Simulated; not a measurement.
Values are calculated unless marked as measured or tabulated.
Species: Ga V. Configuration: [Ar] 3d9.

Code: a radial shooting solver on a logarithmic mesh with Libxc functionals. Model: Dirac Kohn-Sham, LDA (Slater exchange, Perdew-Wang correlation), spin-unpolarised, spherical densities, point nucleus; open shells fill j = l - 1/2 first.

Energy parts (Ry):
| part | energy |
|---|---|
| total | -3873.36473 |
| kinetic | 3949.12202 |
| electron-nucleus | -9236.76033 |
| Hartree | 1556.31799 |
| exchange-correlation | -142.04442 |

Orbitals (lengths in bohr, moments of r in powers of bohr; r(90%) holds 90 % of the orbital's charge):
orbital  occ.  eigenvalue (Ry)  r(90%)  small-component weight
1s1/2       2        -754.6473  0.0870                1.25e-02
2s1/2       2        -96.96162   0.338                2.40e-03
2p1/2       2        -86.43268   0.309                2.40e-03
2p3/2       4        -84.40435   0.314                2.35e-03
3s1/2       2        -15.09590   0.970                5.52e-04
3p1/2       2        -11.67775    1.02                5.06e-04
3p3/2       4        -11.40438    1.04                4.94e-04
3d3/2       4         -5.61063    1.24                3.77e-04
3d5/2       5         -5.57309    1.25                3.74e-04
4s1/2       0         -3.74406    2.60                1.02e-04
4p1/2       0         -2.96059    2.94                8.38e-05
4p3/2       0         -2.92776    2.97                8.27e-05

The highest occupied level is 3d5/2 at -75.826 eV. Summed over all electrons, <r^2> = 10.78 bohr^2, which gives a Langevin (diamagnetic) susceptibility term of -8.54 x 10^-6 cm^3/mol. The density falls to 0.001 e/bohr^3 at r = 2.38 bohr. For comparison, the ionisation energy in NIST's Atomic Spectra Database is 86.0 eV (semi-empirical). In exact Kohn-Sham theory the highest level is minus the ionisation energy, but local and semilocal functionals leave it too shallow, through self-interaction and a potential that decays too fast; potentials with the right tail come closer.

Beside tabulated values, note that spin-unpolarised runs miss the spin-polarisation part of the exchange energy of open shells.

Timing: the run behind this took 0.09 s of wall time on one thread (processor not recorded).
